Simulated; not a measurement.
The numbers below are computed, except where a source is named.
Po III, configuration [Hg] 6p2 (the NIST ground configuration).

Level of theory: Dirac Kohn-Sham, LDA (Slater exchange, VWN5 correlation), spin-unpolarised, spherical densities, point nucleus; open shells are shared between the two j in proportion to 2j + 1 (a radial shooting solver on a logarithmic mesh with Libxc functionals).

Energy parts (eV):
| part | energy |
|---|---|
| total | -605045.14 |
| kinetic | 710981.92 |
| electron-nucleus | -1535764.76 |
| Hartree | 230477.71 |
| exchange-correlation | -10740.01 |

Orbitals (lengths in bohr, moments of r in powers of bohr; r(90%) holds 90 % of the orbital's charge):
| orbital | occ. | eigenvalue (eV) | <r> | <r^4> | r(90%) | small-component weight |
|---|---|---|---|---|---|---|
| 1s1/2 | 2 | -93061.10 | 0.01554 | 3.137e-07 | 0.0285 | 1.03e-01 |
| 2s1/2 | 2 | -16796.70 | 0.06468 | 0.00004449 | 0.102 | 2.39e-02 |
| 2p1/2 | 2 | -16148.53 | 0.05293 | 0.00002608 | 0.0887 | 2.40e-02 |
| 2p3/2 | 4 | -13694.07 | 0.06210 | 0.00004329 | 0.101 | 2.10e-02 |
| 3s1/2 | 2 | -4089.538 | 0.1682 | 0.001601 | 0.248 | 8.08e-03 |
| 3p1/2 | 2 | -3796.132 | 0.1588 | 0.001381 | 0.240 | 8.03e-03 |
| 3p3/2 | 4 | -3244.772 | 0.1755 | 0.002003 | 0.263 | 7.14e-03 |
| 3d3/2 | 4 | -2764.807 | 0.1521 | 0.001302 | 0.237 | 7.04e-03 |
| 3d5/2 | 6 | -2648.322 | 0.1572 | 0.001453 | 0.243 | 6.80e-03 |
| 4s1/2 | 2 | -964.3618 | 0.3701 | 0.03453 | 0.531 | 2.82e-03 |
| 4p1/2 | 2 | -836.3129 | 0.3705 | 0.03613 | 0.538 | 2.72e-03 |
| 4p3/2 | 4 | -699.2621 | 0.4056 | 0.05145 | 0.587 | 2.38e-03 |
| 4d3/2 | 4 | -491.1789 | 0.4081 | 0.05803 | 0.607 | 2.17e-03 |
| 4d5/2 | 6 | -465.6104 | 0.4192 | 0.06435 | 0.623 | 2.09e-03 |
| 4f5/2 | 6 | -194.6554 | 0.4261 | 0.08916 | 0.673 | 1.73e-03 |
| 5s1/2 | 2 | -189.9654 | 0.8091 | 0.7690 | 1.15 | 7.96e-04 |
| 4f7/2 | 8 | -188.6728 | 0.4322 | 0.09421 | 0.682 | 1.70e-03 |
| 5p1/2 | 2 | -144.7312 | 0.8582 | 1.009 | 1.23 | 7.07e-04 |
| 5p3/2 | 4 | -117.3097 | 0.9464 | 1.501 | 1.36 | 5.95e-04 |
| 5d3/2 | 4 | -53.6006 | 1.148 | 3.731 | 1.71 | 4.06e-04 |
| 5d5/2 | 6 | -50.1099 | 1.187 | 4.287 | 1.77 | 3.81e-04 |
| 6s1/2 | 2 | -34.2665 | 1.971 | 27.72 | 2.83 | 1.47e-04 |
| 6p1/2 | 0.666667 | -23.8791 | 2.291 | 52.47 | 3.33 | 1.07e-04 |
| 6p3/2 | 1.33333 | -20.5997 | 2.543 | 78.77 | 3.68 | 8.72e-05 |
| 7s1/2 | 0 | -10.6131 | 4.472 | 697.7 | 6.32 | 3.51e-05 |
| 5f5/2 | 0 | -5.2093 | 4.615 | 1216 | 7.39 | 2.28e-05 |
| 5f7/2 | 0 | -5.1866 | 4.654 | 1248 | 7.43 | 2.20e-05 |

The highest occupied level is 6p3/2 at -20.600 eV. Summed over all electrons, <r^2> = 52.29 bohr^2, which gives a Langevin (diamagnetic) susceptibility term of -41.4 x 10^-6 cm^3/mol. The density falls to 0.001 e/bohr^3 at r = 4.01 bohr. For comparison, the ionisation energy in NIST's Atomic Spectra Database is 27 eV (semi-empirical). In exact Kohn-Sham theory the highest level is minus the ionisation energy, but local and semilocal functionals leave it too shallow, through self-interaction and a potential that decays too fast; potentials with the right tail come closer.

Beside tabulated values, note that spin-unpolarised runs miss the spin-polarisation part of the exchange energy of open shells.

The run behind this took 0.2 s of wall time on one thread (processor not recorded).
